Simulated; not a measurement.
The aim was a calculation of HN (SMILES [NH]), triplet, at a GFN2-xTB geometry with HF/aug-cc-pVDZ.

The program was given this input:
Input:
```yaml
crystal:
  periodic: [false, false, false]
  atoms:
    - {symbol: N, position_ang: [-0.00000000, -0.00000000, -0.12795737]}
    - {symbol: H, position_ang: [0.00000000, 0.00000000, 0.89570158]}
basis:
  gaussian:
    orbitals_basis: aug-cc-pVDZ
hamiltonian:
  xc: hf
magnetization: {spin_polarized: true, initial_magnetization: 2}
```

It wrote (shortened):

```
Error: YAML parse error: error: line 8 column 5: unknown field `orbitals_basis`, expected one of orbitals, fitting, final_grid, nuclear_model, ghost_atoms, point_charges, symmetry_tolerance_ang, pivot_positions_ang, initial_orbitals, maximum_overlap, occupation
  --> <input>:8:5
   |
 6 | basis:
 7 |   gaussian:
 8 |     orbitals_basis: aug-cc-pVDZ
   |     ^ unknown field `orbitals_basis`, expected one of orbitals, fitting, final_grid, nuclear_model, ghost_atoms, point_charges, symmetry_tolerance_ang, pivot_positions_ang, initial_orbitals, maximum_overlap, occupation
 9 | hamiltonian:
10 |   xc: hf
   |
```

**Question.** What went wrong, and how is it mended?

**Answer.** A key is misspelt. The program stops before any SCF cycle: `Error: YAML parse error: error: line 8 column 5: unknown field 'orbitals_basis', expected one of orbitals, fitting, final_grid, nuclear_model, ghost_atoms, point_charges, symmetry_tolerance_ang, pivot_positions_ang, initial_orbitals, maximum_overlap, occupation`. Mend: orbitals.
Input:
```diff
   gaussian:
-    orbitals_basis: aug-cc-pVDZ
+    orbitals: aug-cc-pVDZ
 hamiltonian:
```
The mended run converges to -54.97204 Eh.
